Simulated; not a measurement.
Calculated with an electronic-structure code (gas phase, PBE0-D4/def2-TZVP geometries, no zero-point term in ΔE). CBS: MP2 limit from def2 TZ/QZ plus the TZ coupled-cluster correction, frozen cores. This one scheme is used for every species. Functionals use def2-TZVPP. B3LYP here is the variant with VWN-RPA as its local correlation; programs differ in this. One conformer a species, not always the lowest.

Consider the ligand exchange at a B–C bond: `C/N=C\B1C[SiH2]1` + NH₃ → `NB1C[SiH2]1` + `C=NC`.

| level | ΔE (kJ/mol) |
| --- | --- |
| B3LYP-D4 | -126.9 |
| ωB97X-V | -131.1 |

Question: What does CCSD(T)/CBS give? (Estimate.)

Answer: The calculation gave: -121.6 kJ/mol. The listed levels differ from it by -5.3, -9.5 kJ/mol.

Largest T1 diagnostic among the species: 0.014.

The D4 term adds +6.1 kJ/mol with B3LYP and +3.8 kJ/mol with PBE0; it sums over pairs of atoms, weighted by their polarisabilities, and B3LYP, whose exchange is more repulsive, gets the larger term. In def2-TZVPP, CCSD(T) changes the Hartree–Fock value by +24.5 kJ/mol (the triples alone add +5.5 kJ/mol) and MP2 changes it by +26.7 kJ/mol.

CCSD(T)/CBS has its own doubt, a few kJ/mol and more with outer-core shells, so smaller differences from it don't rank the levels.

Wall-clock times of runs on species here (4 to 14 atoms): PBE0-D4/def2-TZVPP single point (4 runs), 0.46 to 3.6 s each on 2 to 4 threads; PBE0-D4/def2-TZVP vibrational analysis (3 runs), 7.5 s to 2.5 min each on 2 threads. They ran on various AMD EPYC and Arm Neoverse processors (where recorded). Some hosts were shared, and the program was a development build.
